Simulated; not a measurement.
Species: Si5+. Configuration: [He] 2s2 2p5.

Calculated with a radial shooting solver on a logarithmic mesh with Libxc functionals: non-relativistic Kohn-Sham, LDA (Slater exchange, VWN5 correlation), spin-polarised, spherical densities, point nucleus; open shells are filled with parallel spins first.

Energy parts (hartree):
total: -278.26997
kinetic: 277.71187
electron-nucleus: -633.15440
Hartree: 94.26325
exchange-correlation: -17.09069

Orbitals (lengths in bohr, moments of r in powers of bohr; r(90%) holds 90 % of the orbital's charge):
orbital  occ.  eigenvalue (hartree)  r(90%)     <r>    <r^2>
1s up       1             -69.09361   0.200  0.1120  0.01686
1s down     1             -69.02285   0.200  0.1119  0.01683
2s up       1              -8.46655   0.860  0.5504   0.3594
2s down     1              -8.35235   0.865  0.5530   0.3630
2p up       3              -6.96778   0.839  0.5057   0.3179
2p down     2              -6.83945   0.847  0.5095   0.3231

The highest occupied level is 2p down at -186.11 eV. The density falls to 0.001 e/bohr^3 at r = 1.68 bohr. Spin moment in Bohr magnetons: 1. The spin density at the nucleus is -0.2335 e/bohr^3 (1s -0.9886, 2s 0.7551), a Fermi contact field of -12.2 T. Summed over all electrons, <r^2> = 2.356 bohr^2, which gives a Langevin (diamagnetic) susceptibility term of -1.87 x 10^-6 cm^3/mol. For comparison, the ionisation energy in NIST's Atomic Spectra Database is 205.28 eV (semi-empirical). In exact Kohn-Sham theory the highest level is minus the ionisation energy, but local and semilocal functionals leave it too shallow, through self-interaction and a potential that decays too fast; potentials with the right tail come closer. The electron density at the nucleus is 1755 e/bohr^3. Virial ratio -V/T = 2.00201.

The run behind this took 0.05 s on one thread (processor not recorded).
